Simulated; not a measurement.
Cu(PH3)(SeMe) (CH₆CuPSe) was relaxed with r2SCAN-D4 (def2-SVP) in these states: neutral singlet, neutral triplet. The geometries follow in no particular order.

A:

| atom | x (Å) | y (Å) | z (Å) |
| --- | --- | --- | --- |
| Cu1 | -0.6920 | -0.1227 | 0.5053 |
| P2 | -1.6648 | 1.8055 | 0.5821 |
| H3 | -0.9631 | 2.9575 | 1.0371 |
| H4 | -2.8095 | 1.9541 | 1.4128 |
| H5 | -2.2173 | 2.3973 | -0.5891 |
| Se6 | 0.2588 | -2.1558 | 0.4827 |
| C7 | 1.7987 | -1.7499 | -0.6927 |
| H8 | 1.4659 | -1.4193 | -1.6860 |
| H9 | 2.3732 | -2.6803 | -0.8057 |
| H10 | 2.4501 | -0.9863 | -0.2464 |

B:

```xyz
10

Cu    0.1352   -0.2482    1.1287
P     0.6498    1.4720   -0.3290
H     1.3521    1.0807   -1.5014
H     1.3508    2.6939   -0.1057
H    -0.4789    2.0377   -0.9823
Se    0.4032   -0.6335    3.3221
C    -0.7347   -1.4346   -0.2084
H    -1.6017   -0.9249   -0.6616
H    -1.0661   -2.3340    0.3309
H    -0.0097   -1.7091   -0.9932
```

Judge from the bond lengths which geometry belongs to which state (an estimate).

A is the neutral singlet (Se6–C7 1.979 Å, Cu1–P2 2.161 Å, C7–H8 1.098 Å); B is the neutral triplet (Se6–C7 3.795 Å, Cu1–P2 2.313 Å, C7–H8 1.103 Å).

At PBE0-D4/def2-TZVP a singlet lies 2.06 eV below the neutral triplet.

Time and hardware: of two timed runs behind this (r2SCAN-D4/def2-SVP relaxation; inputs of 10 atoms), the shorter needed 12 s of wall time and the longer 1.8 min, on 4 threads of Intel Xeon Platinum 8259CL. Launch command: `dft run in.yaml --threads 4 --pin off --events-out ev --progress --plain --max-ram 3916MiB`. The hosts were shared, so the times are rough. The program was a development build.
